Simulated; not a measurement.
Results of a calculation; reference values are marked as such.
Correlation energies from several functionals, in hartree. Species: Pd [Kr] 4d10; Mg [Ne] 3s2; Mt4+ [Rn] 5f14 6d5; No2+ [Rn] 5f14. Code: a radial shooting solver on a logarithmic mesh with Libxc functionals. Model: non-relativistic Kohn-Sham, r2SCAN, spin-polarised, spherical densities, point nucleus; meta-GGA in the generalised Kohn-Sham scheme. Every spin shell is full or empty, so the densities are truly spherical. Functionals are evaluated on that one density, not self-consistently.

functional       Pd        Mg     Mt4+     No2+
PW92        -4.3437  -0.88776  -11.601  -10.914
PZ          -4.3415  -0.88516  -11.612  -10.927
Wigner      -2.4569  -0.60467  -5.6427  -5.4576
Chachiyo    -4.2843  -0.87063  -11.485  -10.804
PBE         -2.4179  -0.41023  -7.0181  -6.5866
PBEsol      -2.7378  -0.48420  -7.7956  -7.3246
P86         -2.7381  -0.46405  -7.8370  -7.3627
PW91        -2.6109  -0.44964  -7.5052  -7.0425
OP (B88)    -2.2486  -0.44399  -5.8278  -5.5391
TPSS        -2.4198  -0.41466  -7.0106  -6.5829
revTPSS     -2.4504  -0.42793  -7.0543  -6.6275
r2SCAN      -2.4317  -0.41317  -7.0492  -6.6455

Timing: 4 timed runs behind this took 0.14 to 0.35 s of wall time each, on one thread (processor not recorded).
